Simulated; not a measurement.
One change: `C[S][Ti]([Cl])([S]C)[S]C` becomes `C[S][Hf]([Cl])([S]C)[S]C`.

PBE0-D4/def2-TZVP geometries, multiplicity 1. Each molecule was computed in one conformer, which needn't be the lowest. `C[S][Hf]([Cl])([S]C)[S]C` holds a close contact that its SMILES doesn't draw: H···Hf 2.72 Å.

Elements past krypton have def2 core potentials. Scalar relativity is left out up to krypton.

| property | `C[S][Ti]([Cl])([S]C)[S]C` |
| --- | --- |
| LUMO energy (B3LYP/def2-TZVPP) / eV | -2.91 |
| HOMO–LUMO gap (B3LYP/def2-TZVPP) / eV | 4.05 |
| size of the dipole moment (B3LYP/def2-TZVPP) / D | 3.56 |
| LUMO energy (PBE0/def2-TZVPP) / eV | -2.71 |
| HOMO energy (PBE0/def2-TZVPP) / eV | -7.19 |
| HOMO energy (PBE/def2-TZVPP) / eV | -6.07 |

**Question.** What does the change do to each property? (Estimate.)

**Answer.** Computed: 
```
                                        property  `C[S][Hf]([Cl])([S]C)[S]C`  shift
             LUMO energy (B3LYP/def2-TZVPP) / eV                       -2.03   0.88
           HOMO–LUMO gap (B3LYP/def2-TZVPP) / eV                        4.77   0.72
size of the dipole moment (B3LYP/def2-TZVPP) / D                        1.59  -1.97
              LUMO energy (PBE0/def2-TZVPP) / eV                       -1.85   0.86
              HOMO energy (PBE0/def2-TZVPP) / eV                       -7.05   0.14
               HOMO energy (PBE/def2-TZVPP) / eV                       -5.89   0.18
```

With PBE0 the HOMO rises by 0.14 eV and the LUMO rises by 0.86 eV, so the gap widens by about 0.72 eV. PBE moves the HOMO by 0.18 eV and ωB97M-V by 0.12 eV. Dipoles are sizes alone; their direction can turn.

Positive LUMOs are unbound, so they and the gaps depend on the basis.

B3LYP here is the variant with VWN-RPA as its local correlation; programs differ in this.

Wall-clock times of runs on species here (17 atoms): B97M-V/def2-TZVPP single point (2 runs), 4.5 to 4.9 s each; PBE0-D4/def2-TZVPP single point (2 runs), 3.5 to 6 s each; wB97M-V/def2-TZVPP single point (2 runs), 7.5 to 12 s each; PBE0-D4/def2-TZVP relaxation (2 runs), 71 s to 2.8 min each. They ran on one NVIDIA H100 GPU, with 4 threads of AMD EPYC 7R13. The hosts and some GPUs were shared, so the times are rough. The program was a development build.
